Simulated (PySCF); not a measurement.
Finite-field polarisability of B⁻ (boron, charge -1)

[He] 2s2 2p2, high-spin 3P determinant. Computed with PySCF 2.14 in def2-QZVPPD (8s4p4d2f1g, 63 functions), with no relativity, point nucleus. Frozen: 1s2. Energy changes in a uniform field (μhartree):

```tsv
axis	F (au)	HF	MP2	CCSD	CCSD(T)
x	0.002	-104.629	-108.532	-110.877	-113.285
x	0.004	-418.557	-434.209	-443.552	-453.181
y	0.0013	-96.994	-94.148	-103.498	-105.269
y	0.0026	-389.323	-376.467	-414.495	-421.404
```

By symmetry the remaining axis equals y.

Problem. Derive α along x at CCSD(T) from the two fields.

Solution. With ΔE = −αF²/2 − γF⁴/24, α = −(16 ΔE(F) − ΔE(2F))/(6F²) = 56.64 bohr³.

Problem. And the mean polarisability at each level?

Solution. The components xx, yy, zz at CCSD(T) are 56.64, 124.5, 124.5, the third axis being equal by symmetry to one of the two computed. Means: HF 93.87, MP2 92.37, CCSD 100.1, CCSD(T) 101.9 bohr³.

The polarisability of an anion needs two sets of diffuse s and p functions; this basis lacks them, so these values show the method and not the converged property.

The PySCF run behind this took 28 s of wall time on one thread of Arm Neoverse V2. The host was shared, so the time is rough. Work shared with other runs, such as the integrals, isn't counted.
